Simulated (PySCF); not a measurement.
## Radial density of Rn⁵⁸⁺ (radon, charge +58)

B97-3, [Ar] 3d10, closed-shell 1S. Computed with PySCF 2.14 in an even-tempered Gaussian basis (16 s from 16 bohr⁻², ratio 2.5; 10 p from 20 bohr⁻², ratio 2.5; 7 d from 20 bohr⁻², ratio 2.5; 4 f from 84 bohr⁻², ratio 2.7; 3 g from 130 bohr⁻², ratio 2.7), with no relativity, point nucleus.

| r (bohr) | 4πr²ρ (e/bohr) |
| --- | --- |
| 0.000332 | 0.5959 |
| 0.000558 | 1.621 |
| 0.000939 | 4.297 |
| 0.00158 | 10.89 |
| 0.00266 | 25.60 |
| 0.00447 | 53.11 |
| 0.00752 | 89.65 |
| 0.0126 | 110.4 |
| 0.0213 | 101.2 |
| 0.0358 | 123.8 |
| 0.0602 | 149.4 |
| 0.101 | 119.2 |
| 0.170 | 113.6 |
| 0.286 | 15.03 |
| 0.482 | 0.1039 |

A non-relativistic calculation at this Z misses sizeable relativistic shifts. Spin-orbit coupling, which splits the p, d and f shells strongly at this Z, is absent.
